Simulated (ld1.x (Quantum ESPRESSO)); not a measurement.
**Pseudopotential generation for strontium (Sr): RRKJ, PBEsol, scalar-relativistic.**

The input file (ld1.x (Quantum ESPRESSO) 7.5):

```
&input
   title='Sr', zed=38., rel=1, dft='PBESOL', iswitch=3,
   config='[Kr] 4d0 5s0 5p0',
   nld=3, rlderiv=3.60, eminld=-6.0, emaxld=5.0, deld=0.02
 /
 &inputp
   pseudotype=2, tm=.false., lloc=0,
   nlcc=.false.,
   file_pseudopw='Sr.UPF', file_wfcaegen='ae.wfc', file_wfcncgen='nc.wfc', file_beta='beta', file_chi='chi'
 /
3
4P  2  1   6.00   0.00  2.00  2.00  0.0
4D  3  2   0.00   0.00  3.30  3.30  0.0
4S  1  0   2.00   0.00  2.25  2.25  0.0
 &test
   configts(1)='4s2 4p6 4d0 5s0 5p0'
 /
```

Command:

```bash
ld1.x < Sr.in > Sr.out
```

Resulting log (shortened: banner, matrices, multipoles, cross overlaps and the repeated all-electron block are left out):

```
Program LD1 v.7.5
     --------------------------- All-electron run ----------------------------

     Sr
     scalar relativistic calculation

     atomic number is 38.00
     dft =PBESOL   lsd =0 sic =0 latt =0  beta=0.20 tr2=1.0E-14
     Exchange-correlation= PBESOL
                           (   1   4  10   8   0   0   0)
     mesh =1221 r(mesh) = 100.72700 a.u. xmin = -7.00 dx = 0.01250
     1 Ry =  13.60569312 eV, c = 137.03599908

     n l     nl                  e(Ry)          e(Ha)          e(eV)
     1 0     1S 1( 2.00)     -1171.6015      -585.8007    -15940.4504
     2 0     2S 1( 2.00)      -159.5451       -79.7726     -2170.7223
     2 1     2P 1( 6.00)      -141.9128       -70.9564     -1930.8223
     3 0     3S 1( 2.00)       -25.5293       -12.7646      -347.3435
     3 1     3P 1( 6.00)       -19.8408        -9.9204      -269.9475
     4 0     4S 1( 2.00)        -4.0208        -2.0104       -54.7064
     4 1     4P 1( 6.00)        -2.6831        -1.3415       -36.5052
     3 2     3D 1(10.00)       -10.4414        -5.2207      -142.0622
     4 2     4D 1( 0.00)        -0.9714        -0.4857       -13.2172
     5 0     5S 1( 0.00)        -0.9871        -0.4935       -13.4298
     5 1     5P 1( 0.00)        -0.7112        -0.3556        -9.6768

     final scf error:  5.3E-15 reached in  29 iterations

     Etot =   -6353.917910 Ry,   -3176.958955 Ha,  -86449.457214 eV

     Ekin =    6515.362395 Ry,    3257.681197 Ha,   88646.021326 eV
     Encl =  -15269.664936 Ry,   -7634.832468 Ha, -207754.375207 eV
     Eh   =    2605.748070 Ry,    1302.874035 Ha,   35453.008595 eV
     Exc  =    -205.363439 Ry,    -102.681719 Ha,   -2794.111928 eV

     normalization and overlap integrals

     s(1S/1S) =  1.000000  <r> =   0.0392  <r2> =    0.0021  r(max) =   0.0257
     s(2S/2S) =  1.000000  <r> =   0.1726  <r2> =    0.0351  r(max) =   0.1459
     s(2P/2P) =  1.000000  <r> =   0.1504  <r2> =    0.0277  r(max) =   0.1165
     s(3S/3S) =  1.000000  <r> =   0.4924  <r2> =    0.2784  r(max) =   0.4382
     s(3P/3P) =  1.000000  <r> =   0.4987  <r2> =    0.2905  r(max) =   0.4328
     s(4S/4S) =  1.000000  <r> =   1.3516  <r2> =    2.0742  r(max) =   1.1911
     s(4P/4P) =  1.000000  <r> =   1.5473  <r2> =    2.7474  r(max) =   1.3164
     s(3D/3D) =  1.000000  <r> =   0.4983  <r2> =    0.3028  r(max) =   0.3772
     s(4D/4D) =  1.000000  <r> =   2.4180  <r2> =    6.9363  r(max) =   1.8916
     s(5S/5S) =  1.000000  <r> =   3.5095  <r2> =   13.8196  r(max) =   3.1976
     s(5P/5P) =  1.000000  <r> =   4.2245  <r2> =   20.0880  r(max) =   3.8092

     ------------------------ End of All-electron run ------------------------

     --------------------- Generating NC pseudopotential ---------------------

      Generating local pot.: lloc=0, matching radius rcloc =   2.2500

      Wfc   4P  rcut= 1.989  Estimated cut-off energy=       45.61 Ry
      This function has    0 nodes for 0 < r <    1.989

      Wfc   4D  rcut= 3.279  Estimated cut-off energy=       21.93 Ry
      This function has    0 nodes for 0 < r <    3.279

     ------------------- End of pseudopotential generation -------------------

     Computing logarithmic derivative in   3.60090
     Message from routine run_pseudo:
     Warning: convergence not achieved
     Computing logarithmic derivative in   3.60090
     Computing the partial wave expansion
       no projector for channel:   0
     R is outside the sphere for l=    1 j= 0.00
     R is outside the sphere for l=    2 j= 0.00

     ---------------------- Testing the pseudopotential ----------------------

     Sr
     scalar relativistic calculation

     atomic number is 38.00   valence charge is 10.00
     dft =PBESOL   lsd =0 sic =0 latt =0  beta=0.20 tr2=1.0E-14
     mesh =1221 r(mesh) = 100.72700 xmin = -7.00 dx = 0.01250

     n l     nl             e AE (Ry)        e PS (Ry)    De AE-PS (Ry)
     1 0     4S   1( 2.00)       -4.02085       -4.02085       -0.00000
     2 1     4P   1( 6.00)       -2.68309       -2.68309        0.00000
     3 2     4D   1( 0.00)       -0.97145       -0.97145        0.00000
     2 0     5S   1( 0.00)       -0.98707       -1.09480        0.10773  !
     3 1     5P   1( 0.00)       -0.71123       -0.74265        0.03141  !

     eps = 4.5E-12  iter =201

     Etot =   -6353.917910 Ry,   -3176.958955 Ha,  -86449.457214 eV
     Etotps =   -60.449057 Ry,     -30.224528 Ha,    -822.451316 eV

     Ekin =      16.429517 Ry,       8.214758 Ha,     223.534965 eV
     Encl =    -106.495194 Ry,     -53.247597 Ha,   -1448.940934 eV
     Ehrt =      38.620155 Ry,      19.310077 Ha,     525.453974 eV
     Ecxc =      -7.620690 Ry,      -3.810345 Ha,    -103.684768 eV
     Epseu=      -1.382844 Ry,      -0.691422 Ha,     -18.814553 eV

     ---------------------- End of pseudopotential test ----------------------
```

Generation and configuration tests took about 4.1 s on one core of a shared server CPU.

Transferability test of the new file with ld1.x, input:

```
&input
   title='Sr', zed=38., rel=1, dft='PBESOL', iswitch=2,
   config='[Kr] 4d0 5s0 5p0'
 /
 &test
   file_pseudo='Sr.UPF', nconf=8,
   configts(1)='4s2 4p6 4d0 5s0 5p0',
   configts(2)='4s2 4p6 4d0 5s2 5p0',
   configts(3)='4s2 4p6 4d0 5s1 5p0',
   configts(4)='4s2 4p6 4d0 5s1.5 5p0',
   configts(5)='4s1 4p6 4d0 5s2 5p0',
   configts(6)='4s2 4p6 4d1 5s0 5p0',
   configts(7)='4s2 4p5 4d0 5s2 5p0',
   configts(8)='4s2 4p6 4d0 5s0 5p2'
 /
```

```bash
ld1.x < Sr.test.in > Sr.test.out
```

Pseudopotential blocks of its output, shortened (energy terms left out; the distinct warnings before each block abridged to one line each):

```
     Warning: convergence not achieved
     ---------------------- Testing the pseudopotential ----------------------

     n l     nl             e AE (Ry)        e PS (Ry)    De AE-PS (Ry)
     1 0     4S   1( 2.00)       -4.02085       -4.02085       -0.00000
     2 1     4P   1( 6.00)       -2.68309       -2.68309        0.00000
     3 2     4D   1( 0.00)       -0.97145       -0.97145        0.00000
     2 0     5S   1( 0.00)       -0.98707       -1.09480        0.10773  !
     3 1     5P   1( 0.00)       -0.71123       -0.74265        0.03141  !

     eps = 5.5E-13  iter =201

     Etot =   -6353.917910 Ry,   -3176.958955 Ha,  -86449.457214 eV
     Etotps =   -60.449057 Ry,     -30.224528 Ha,    -822.451316 eV

     ---------------------- End of pseudopotential test ----------------------

          Warning: convergence not achieved
     ---------------------- Testing the pseudopotential ----------------------

     n l     nl             e AE (Ry)        e PS (Ry)    De AE-PS (Ry)
     1 0     4S   1( 2.00)       -3.00421       -2.90424       -0.09997  !
     2 1     4P   1( 6.00)       -1.67627       -1.58742       -0.08885  !
     3 2     4D   1( 0.00)       -0.09461       -0.04966       -0.04495  !
     2 0     5S   1( 2.00)       -0.25989       -0.27175        0.01186  !
     3 1     5P   1( 0.00)       -0.09321       -0.07568       -0.01753  !

     eps = 8.5E-13  iter =201

     Etot =   -6355.151999 Ry,   -3177.575999 Ha,  -86466.247847 eV
     Etotps =   -61.780314 Ry,     -30.890157 Ha,    -840.563995 eV
     dEtot_ae =      -1.234089 Ry
     dEtot_ps =      -1.331257 Ry,   Delta E=       0.097169 Ry

     ---------------------- End of pseudopotential test ----------------------

          Warning: convergence not achieved
     ---------------------- Testing the pseudopotential ----------------------

     n l     nl             e AE (Ry)        e PS (Ry)    De AE-PS (Ry)
     1 0     4S   1( 2.00)       -3.47093       -3.40761       -0.06332  !
     2 1     4P   1( 6.00)       -2.13993       -2.08425       -0.05567  !
     3 2     4D   1( 0.00)       -0.49912       -0.46549       -0.03363  !
     2 0     5S   1( 1.00)       -0.61304       -0.65626        0.04322  !
     3 1     5P   1( 0.00)       -0.39695       -0.38862       -0.00832  !

     eps = 2.1E-13  iter =201

     Etot =   -6354.718679 Ry,   -3177.359339 Ha,  -86460.352225 eV
     Etotps =   -61.321118 Ry,     -30.660559 Ha,    -834.316317 eV
     dEtot_ae =      -0.800769 Ry
     dEtot_ps =      -0.872061 Ry,   Delta E=       0.071293 Ry

     ---------------------- End of pseudopotential test ----------------------

          ---------------------- Testing the pseudopotential ----------------------

     n l     nl             e AE (Ry)        e PS (Ry)    De AE-PS (Ry)
     1 0     4S   1( 2.00)       -3.22590       -3.14149       -0.08441  !
     2 1     4P   1( 6.00)       -1.89677       -1.82219       -0.07458  !
     3 2     4D   1( 0.00)       -0.28677       -0.24462       -0.04215  !
     2 0     5S   1( 1.50)       -0.43179       -0.45681        0.02502  !
     3 1     5P   1( 0.00)       -0.23991       -0.22479       -0.01512  !

     eps = 5.7E-15  iter =168

     Etot =   -6354.979599 Ry,   -3177.489799 Ha,  -86463.902224 eV
     Etotps =   -61.598847 Ry,     -30.799423 Ha,    -838.095002 eV
     dEtot_ae =      -1.061689 Ry
     dEtot_ps =      -1.149790 Ry,   Delta E=       0.088101 Ry

     ---------------------- End of pseudopotential test ----------------------

          Warning: convergence not achieved
     ---------------------- Testing the pseudopotential ----------------------

     n l     nl             e AE (Ry)        e PS (Ry)    De AE-PS (Ry)
     1 0     4S   1( 1.00)       -3.92579       -3.77689       -0.14890  !
     2 1     4P   1( 6.00)       -2.54737       -2.40553       -0.14184  !
     3 2     4D   1( 0.00)       -0.74384       -0.64083       -0.10301  !
     2 0     5S   1( 2.00)       -0.74131       -0.79087        0.04957  !
     3 1     5P   1( 0.00)       -0.48227       -0.46351       -0.01877  !

     eps = 4.2E-13  iter =201

     Etot =   -6351.697693 Ry,   -3175.848847 Ha,  -86419.249625 eV
     Etotps =   -58.450287 Ry,     -29.225143 Ha,    -795.256664 eV
     dEtot_ae =       2.220217 Ry
     dEtot_ps =       1.998770 Ry,   Delta E=       0.221447 Ry

     ---------------------- End of pseudopotential test ----------------------

          ---------------------- Testing the pseudopotential ----------------------

     n l     nl             e AE (Ry)        e PS (Ry)    De AE-PS (Ry)
     1 0     4S   1( 2.00)       -3.31668       -3.32500        0.00832  !
     2 1     4P   1( 6.00)       -1.99614       -2.00087        0.00473
     3 2     4D   1( 1.00)       -0.40395       -0.40529        0.00133
     2 0     5S   1( 0.00)       -0.54361       -0.60769        0.06408  !
     3 1     5P   1( 0.00)       -0.34352       -0.35474        0.01122  !

     eps = 5.9E-15  iter = 60

     Etot =   -6354.591176 Ry,   -3177.295588 Ha,  -86458.617461 eV
     Etotps =   -61.124290 Ry,     -30.562145 Ha,    -831.638330 eV
     dEtot_ae =      -0.673266 Ry
     dEtot_ps =      -0.675233 Ry,   Delta E=       0.001967 Ry

     ---------------------- End of pseudopotential test ----------------------

          Warning: convergence not achieved
     ---------------------- Testing the pseudopotential ----------------------

     n l     nl             e AE (Ry)        e PS (Ry)    De AE-PS (Ry)
     1 0     4S   1( 2.00)       -3.87519       -3.72088       -0.15431  !
     2 1     4P   1( 5.00)       -2.50486       -2.36797       -0.13689  !
     3 2     4D   1( 0.00)       -0.72382       -0.63268       -0.09114  !
     2 0     5S   1( 2.00)       -0.73704       -0.78100        0.04396  !
     3 1     5P   1( 0.00)       -0.48057       -0.46245       -0.01812  !

     eps = 3.3E-13  iter =201

     Etot =   -6353.072043 Ry,   -3176.536021 Ha,  -86437.948601 eV
     Etotps =   -59.812433 Ry,     -29.906216 Ha,    -813.789606 eV
     dEtot_ae =       0.845867 Ry
     dEtot_ps =       0.636624 Ry,   Delta E=       0.209243 Ry

     ---------------------- End of pseudopotential test ----------------------

          Warning: convergence not achieved
     ---------------------- Testing the pseudopotential ----------------------

     n l     nl             e AE (Ry)        e PS (Ry)    De AE-PS (Ry)
     1 0     4S   1( 2.00)       -3.19344       -3.16117       -0.03227  !
     2 1     4P   1( 6.00)       -1.86083       -1.83119       -0.02964  !
     3 2     4D   1( 0.00)       -0.21919       -0.20083       -0.01836  !
     2 0     5S   1( 0.00)       -0.34642       -0.39501        0.04859  !
     3 1     5P   1( 2.00)       -0.16584       -0.16687        0.00103

     eps = 5.5E-13  iter =201

     Etot =   -6354.804952 Ry,   -3177.402476 Ha,  -86461.526038 eV
     Etotps =   -61.356859 Ry,     -30.678429 Ha,    -834.802592 eV
     dEtot_ae =      -0.887042 Ry
     dEtot_ps =      -0.907802 Ry,   Delta E=       0.020760 Ry

     ---------------------- End of pseudopotential test ----------------------
```
